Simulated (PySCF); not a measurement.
**Core levels of `[GeH3][GeH3]`, Ge2H6**

Molfile (atoms numbered from 1):
```
Ge2H6
     RDKit          3D

  8  7  0  0  0  0  0  0  0  0999 V2000
   -1.1725    0.1390    0.0004 Ge  0  0  0  0  0  4  0  0  0  0  0  0
    1.2331   -0.1237    0.0586 Ge  0  0  0  0  0  4  0  0  0  0  0  0
   -1.7946   -0.8191   -1.0318 H   0  0  0  0  0  0  0  0  0  0  0  0
   -1.5344    1.5840   -0.3904 H   0  0  0  0  0  0  0  0  0  0  0  0
   -1.7834   -0.1626    1.3811 H   0  0  0  0  0  0  0  0  0  0  0  0
    1.6160   -1.5642    0.4434 H   0  0  0  0  0  0  0  0  0  0  0  0
    1.8485    0.8395    1.0904 H   0  0  0  0  0  0  0  0  0  0  0  0
    1.8335    0.1905   -1.3243 H   0  0  0  0  0  0  0  0  0  0  0  0
  1  2  1  0
  1  3  1  0
  1  4  1  0
  1  5  1  0
  2  6  1  0
  2  7  1  0
  2  8  1  0
M  END
```

Method: core levels at PBE0/pcJ-2 (dyall-v3z on Ge), isolated molecule, Gaussian nuclear model, PBE0-D3(BJ)/def2-SVP geometry; PySCF 2.14.0.

Spinor energies are not binding energies: they lack relaxation and carry the functional's self-interaction error, while the splittings of deep shells compare well with spectra.

**Question.** List the spinor energies −ε of Ge1 between 25 eV and 9 keV with their spin–orbit splittings (2c X2C, spin–orbit coupling included (SNSO)).

**Answer.** 
```
shell  −ε (eV)  splitting (eV)
   2s   1390.8                
2p1/2   1235.6           31.81
2p3/2   1203.7                
   3s   176.26                
3p1/2   124.65            4.35
3p3/2   120.30                
3d3/2    32.86            0.59
3d5/2    32.27
```

**Question.** What binding energies does ΔSCF with one localised hole give?

**Answer.** 
```
atom   line  binding energy (eV)  −ε less binding energy (eV)  partner line (eV)
 Ge1  2p3/2              1220.35                       -16.60      2p1/2 1252.15
```

−ε falls short of the binding energy where the functional's self-interaction lifts the orbital by more than relaxation lowers the ion. The partner line adds the orbital splitting. Absolute values are off by a few eV, shifts between compounds are better.

Timing: the PySCF run behind this (8 atoms in its input) took 2.8 min on one thread of Arm Neoverse V1, with a peak memory of 1.8 GiB. The host was shared, so the time is rough.
